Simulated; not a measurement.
```yaml
crystal:
  periodic: [false, false, false]
  atoms:
    - {symbol: Ru, position_ang: [-0.085504, -0.448988, 0.067459]}
    - {symbol: C, position_ang: [0.020870, 1.324101, 1.929044]}
    - {symbol: N, position_ang: [-0.146317, 2.687367, 1.781533]}
    - {symbol: C, position_ang: [-1.074909, 0.355273, 1.895737]}
    - {symbol: C, position_ang: [-0.490909, -0.952070, 2.094705]}
    - {symbol: C, position_ang: [0.943338, -0.806036, 2.017256]}
    - {symbol: C, position_ang: [1.242819, 0.620212, 2.019592]}
    - {symbol: H, position_ang: [0.660646, 3.267056, 2.012887]}
    - {symbol: H, position_ang: [-1.029676, 3.072289, 2.118989]}
    - {symbol: H, position_ang: [-2.139127, 0.613162, 1.974998]}
    - {symbol: H, position_ang: [-1.045345, -1.881763, 2.286415]}
    - {symbol: H, position_ang: [1.677334, -1.601552, 2.196331]}
    - {symbol: H, position_ang: [2.244673, 1.065548, 1.963980]}
    - {symbol: C, position_ang: [-0.382473, -1.188553, -2.228309]}
    - {symbol: N, position_ang: [-1.013807, -2.367335, -2.583279]}
    - {symbol: C, position_ang: [-1.026438, 0.060444, -1.945739]}
    - {symbol: C, position_ang: [0.000926, 1.016735, -1.552514]}
    - {symbol: C, position_ang: [1.256787, 0.324680, -1.511159]}
    - {symbol: C, position_ang: [0.995885, -1.071253, -1.818601]}
    - {symbol: H, position_ang: [-0.425538, -3.087010, -3.004715]}
    - {symbol: H, position_ang: [-1.927207, -2.273631, -3.028678]}
    - {symbol: H, position_ang: [-2.084927, 0.290135, -2.120275]}
    - {symbol: H, position_ang: [-0.163348, 2.086540, -1.371138]}
    - {symbol: H, position_ang: [2.240579, 0.757431, -1.293460]}
    - {symbol: H, position_ang: [1.751691, -1.862758, -1.901080]}
basis:
  gaussian: {orbitals: def2-TZVP, initial_orbitals: start.molden}
magnetization: {spin_polarized: true, initial_magnetization: 2}
hamiltonian: {xc: pbe0, dispersion: d4}
scf: {omitted_lower_state_checks: [starts]}
output: {orbitals: {seedname: orbitals}}
```

The file start.molden holds the orbitals of an earlier run on this structure, at another level or in another basis.

```sh
$ dft run in.yaml --threads 4 --pin off --events-out ev --progress --plain --max-ram 6963MiB
```

(1) Does this run fit into the memory that it is given?

Results:

(1) No. It has 484 basis functions, and the program plans for 8 GiB where 7 GiB are given.

Cost: the PBE0-D4/def2-TZVP single point behind this (25 atoms in its input) lasted 14 s of wall time on 4 threads of Arm Neoverse V2. The host was shared, and the program was a development build.
